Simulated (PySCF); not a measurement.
The aim was a calculation of diisopropyl telluride (C6H14Te), singlet, geometry from GFN2-xTB, with HF/STO-3G (PySCF; all electrons, no relativity).

The PySCF input:
```python
from pyscf import gto, scf

mol = gto.Mole()
mol.atom = '''
C     1,82281803    1.39246578    1.16968586
C     1.54805263   -0.07752471    0.91823784
C     2.81603987   -0.81942381    0.54259138
Te    0.04155029   -0.35173683   -0.66069886
C    -1.61014659    0.37530912    0.60148965
C    -2.04721110    1.76959797    0.19241380
C    -2.77624754   -0.59458692    0.56408008
H     2.23606542    1.86287158    0.27941282
H     2.54313676    1.50610473    1.98062780
H     0.91365589    1.91951490    1.45161372
H     1.11994733   -0.52462437    1.81737541
H     2.61742328   -1.87703860    0.38406498
H     3.55634535   -0.72345980    1.33659116
H     3.24245654   -0.40991372   -0.37089254
H    -1.19645899    0.40459053    1.61077887
H    -1.21368637    2.46856064    0.21627811
H    -2.45757058    1.75922247   -0.81544033
H    -2.81942691    2.13544179    0.87003736
H    -2.46934123   -1.58868743    0.88197129
H    -3.18143502   -0.66523809   -0.44347529
H    -3.57155884   -0.25205442    1.22640609
'''
mol.basis = 'sto-3g'
mol.verbose = 4
mol.build()

mf = scf.RHF(mol)
mf.kernel()
```

The log (banner, timings and long lists left out):

```
cycle= 30 E= -6776.87168318135  delta_E= 0.026  |g|= 0.524  |ddm|=  4.6
  HOMO = 0.020485335663332  LUMO = 0.068458113418417  gap/eV = 1.30541
cycle= 31 E= -6776.92358696325  delta_E= -0.0519  |g|= 0.45  |ddm|=  4.6
  HOMO = 0.0225430476200177  LUMO = 0.0627492847597046  gap/eV = 1.09407
cycle= 32 E= -6776.92473373848  delta_E= -0.00115  |g|= 0.451  |ddm|= 0.0475
  HOMO = -0.0192285534980384  LUMO = 0.0238300690650702  gap/eV = 1.17168
cycle= 33 E= -6776.88581089084  delta_E= 0.0389  |g|= 0.495  |ddm|=  4.6
  HOMO = -0.0672489778092159  LUMO = 0.0415907301748303  gap/eV = 2.96168
cycle= 34 E= -6776.87148814831  delta_E= 0.0143  |g|= 0.518  |ddm|= 0.0947
  HOMO = -0.119976271596317  LUMO = -0.0502567084724622  gap/eV = 1.89717
cycle= 35 E= -6776.8266142906  delta_E= 0.0449  |g|= 0.594  |ddm|= 0.193
  HOMO = -0.0827552467449831  LUMO = -0.0806242267663214  gap/eV = 0.05799
cycle= 36 E= -6770.80373000983  delta_E= 6.02  |g|= 0.968  |ddm|= 5.75
  HOMO = -0.149828292730007  LUMO = -0.0521488697025848  gap/eV = 2.65799
cycle= 37 E= -6776.81354408259  delta_E= -6.01  |g|= 0.582  |ddm|= 3.42
  HOMO = -0.139208515819952  LUMO = -0.0354409693849755  gap/eV = 2.82366
cycle= 38 E= -6776.82373500281  delta_E= -0.0102  |g|= 0.572  |ddm|= 0.0603
  HOMO = -0.0515402590582649  LUMO = 0.0509297430832714  gap/eV = 2.78835
cycle= 39 E= -6776.89029345686  delta_E= -0.0666  |g|= 0.516  |ddm|= 0.657
  HOMO = -0.0420909910307855  LUMO = 0.0524114935733586  gap/eV = 2.57154
cycle= 40 E= -6776.895169785  delta_E= -0.00488  |g|= 0.518  |ddm|= 0.155
  HOMO = -0.191792864114495  LUMO = 0.0295524952289687  gap/eV = 6.02311
cycle= 41 E= -6770.73122989824  delta_E= 6.16  |g|= 1.04  |ddm|= 3.42
  HOMO = -0.187047216773473  LUMO = 0.0352237630906596  gap/eV = 6.04830
cycle= 42 E= -6770.74095324584  delta_E= -0.00972  |g|= 1.03  |ddm|= 0.0338
  HOMO = -0.0777331759971209  LUMO = 0.0350957769751633  gap/eV = 3.07023
cycle= 43 E= -6776.86611438823  delta_E= -6.13  |g|= 0.517  |ddm|= 5.74

WARN: HOMO 0.0166392130801035 == LUMO 0.0166392130801047

cycle= 44 E= -6778.6037706706  delta_E= -1.74  |g|= 0.299  |ddm|= 3.31
  HOMO = -0.0130240011918248  LUMO = 0.0399916050403203  gap/eV = 1.44263
cycle= 45 E= -6776.92157022078  delta_E= 1.68  |g|= 0.415  |ddm|= 3.18
  HOMO = -0.111816863996805  LUMO = -0.0866935062688847  gap/eV = 0.68364
cycle= 46 E= -6771.65627043619  delta_E= 5.27  |g|= 0.819  |ddm|= 5.57
  HOMO = -0.112583610632009  LUMO = -0.0289796982761992  gap/eV = 2.27498
cycle= 47 E= -6776.79326934003  delta_E= -5.14  |g|= 0.663  |ddm|= 3.13
  HOMO = -0.0476320446595169  LUMO = -0.0322790624743242  gap/eV = 0.41778
cycle= 48 E= -6776.78300711664  delta_E= 0.0103  |g|= 0.671  |ddm|= 0.195
  HOMO = -0.052278243870553  LUMO = 0.0560773747648833  gap/eV = 2.94851
cycle= 49 E= -6778.65067256505  delta_E= -1.87  |g|= 0.123  |ddm|=  3.3
  HOMO = -0.0358940569930621  LUMO = 0.107786117404347  gap/eV = 3.90974
cycle= 50 E= -6778.65954283272  delta_E= -0.00887  |g|= 0.0681  |ddm|= 0.18
SCF not converged.
SCF energy = -6778.65954283272
```

Task: Why isn't this the intended calculation, and what should change?

Result: A coordinate of atom 1 has a decimal comma. The run doesn't converge: `SCF not converged.`. Mend: use a decimal point.
```diff
 mol.atom = '''
-C     1,82281803    1.39246578    1.16968586
+    C     1.82281803    1.39246578    1.16968586
```
The mended run converges to -6779.74509 Eh.
